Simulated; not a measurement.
All-electron atom: Sg3+ in [Rn] 5f14 6d(up 1.5, down 1.5) (fractional occupations, a model configuration).

All-electron calculation, scalar-relativistic Kohn-Sham, PBE, spin-polarised, spherical densities, finite nucleus; Fermi nuclear charge, rms radius 5.97 fm (estimated from 0.836 A^(1/3) + 0.57 fm). Program: a radial shooting solver on a logarithmic mesh with Libxc functionals.

Energy parts (hartree):
part                        energy
total                  -40452.5120
kinetic                 51246.9800
electron-nucleus      -105653.4910
Hartree                 14567.3612
exchange-correlation     -613.3621

Orbitals (lengths in bohr, moments of r in powers of bohr; r(90%) holds 90 % of the orbital's charge):
orbital  occ.  eigenvalue (hartree)  r(90%)      <r^2>
1s          2             -6090.422  0.0205  0.0001702
2s          2             -1208.054  0.0718   0.002493
2p          6             -941.9033  0.0734   0.002455
3s          2             -319.2165   0.174    0.01609
3p          6             -247.5458   0.189    0.01853
3d         10             -198.7355   0.179    0.01569
4s          2             -88.79994   0.362    0.07227
4p          6             -65.54373   0.403    0.08872
4d         10             -46.94168   0.425    0.09568
4f         14             -28.88098   0.421    0.08818
5s          2             -22.30054   0.712     0.2861
5p          6             -14.70330   0.821     0.3767
5d         10              -8.13342   0.957     0.4963
6s          2              -4.35464    1.53      1.299
6p          6              -2.49860    1.95      2.063
5f         14              -2.12080    1.33     0.8753
6d          3              -1.06952    2.94      4.461

The highest occupied level is 6d at -29.103 eV. The density falls to 0.001 e/bohr^3 at r = 3.64 bohr. Summed over all electrons, <r^2> = 51.60 bohr^2, which gives a Langevin (diamagnetic) susceptibility term of -40.9 x 10^-6 cm^3/mol. The electron density at the nucleus is 2.341e+07 e/bohr^3 (large components only).

Run time: the calculation behind this took 0.34 s of wall time on one thread (processor not recorded).
